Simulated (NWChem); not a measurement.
|  | SMILES | formula | geometry optimised at |
|---|---|---|---|
| A | F[Si](S)(S)S | SiH3S3F | PBE0/def2-SVP |
| B | O1CC[SiH2]1 | C2H6OSi | PBE-D3(BJ)/def2-SVP |
| C | [Cl][Pb][I] | PbICl, singlet | PBE-D3(BJ)/def2-SVP |
| D | N#C[C@@H](F)[SiH3] | C2H4FNSi | PBE0/def2-SVP |

Question: Rank by dipole moment, lowest first, as NWChem gives it at LRC-wPBEh/def2-SVP; def2 core potentials past Kr. Flexible species stand in one conformer each, which need not be the lowest.

Answer: A (0.87 D), B (1.91 D), D (3.38 D), C (4.60 D)
